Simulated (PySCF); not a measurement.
Spinor energies of Cm⁶⁶⁺ (curium, charge +66)

Start: [Ar] 3d10 4s2. Calculated with PySCF 2.14 in an even-tempered Gaussian basis (17 s from 5.5 bohr⁻², ratio 2.6; 15 p from 7.1 bohr⁻², ratio 2.6; 10 d from 7.1 bohr⁻², ratio 2.6; 6 f from 7.3 bohr⁻², ratio 2.8): generalised Hartree-Fock with the X2C-1e Hamiltonian and a Gaussian nucleus; spin-orbit coupling (SO) screened by Boettger's factors.

```json
{"spinor shell": "1s1/2", "electrons": "2", "ε, screened SO (eV)": "-133299.6", "weight of nominal j (screened SO)": "1.000", "rms radius, screened SO (bohr)": "0.0143"}
{"spinor shell": "2s1/2", "electrons": "2", "ε, screened SO (eV)": "-28918.7", "weight of nominal j (screened SO)": "1.000", "rms radius, screened SO (bohr)": "0.0578"}
{"spinor shell": "2p1/2", "electrons": "2", "ε, screened SO (eV)": "-28068.7", "weight of nominal j (screened SO)": "1.000", "rms radius, screened SO (bohr)": "0.0482"}
{"spinor shell": "2p3/2", "electrons": "4", "ε, screened SO (eV)": "-23309.0", "weight of nominal j (screened SO)": "1.000", "rms radius, screened SO (bohr)": "0.0582"}
{"spinor shell": "3s1/2", "electrons": "2", "ε, screened SO (eV)": "-10398.2", "weight of nominal j (screened SO)": "1.000", "rms radius, screened SO (bohr)": "0.145"}
{"spinor shell": "3p1/2", "electrons": "2", "ε, screened SO (eV)": "-10021.8", "weight of nominal j (screened SO)": "1.000", "rms radius, screened SO (bohr)": "0.138"}
{"spinor shell": "3p3/2", "electrons": "4", "ε, screened SO (eV)": "-8850.2", "weight of nominal j (screened SO)": "1.000", "rms radius, screened SO (bohr)": "0.156"}
{"spinor shell": "3d3/2", "electrons": "4", "ε, screened SO (eV)": "-8297.7", "weight of nominal j (screened SO)": "1.000", "rms radius, screened SO (bohr)": "0.134"}
{"spinor shell": "3d5/2", "electrons": "6", "ε, screened SO (eV)": "-8062.4", "weight of nominal j (screened SO)": "1.000", "rms radius, screened SO (bohr)": "0.139"}
{"spinor shell": "4s1/2", "electrons": "2", "ε, screened SO (eV)": "-5109.9", "weight of nominal j (screened SO)": "1.000", "rms radius, screened SO (bohr)": "0.289"}
```

```
   quantity   screened SO
E (hartree)  -27391.33414
        M_J             0
       ⟨J²⟩         0.000
       ⟨L²⟩         0.209
       ⟨S²⟩         0.209
```

Breit and QED terms are absent; they matter most for the inner s and p1/2 levels.

Densities and radii are taken from the X2C orbitals without a picture-change correction, which distorts them close to the nucleus.

The PySCF run behind this took 13 s of wall time on one thread of Arm Neoverse V2. The host was shared, so the time is rough. Work shared with other runs, such as the integrals, isn't counted.
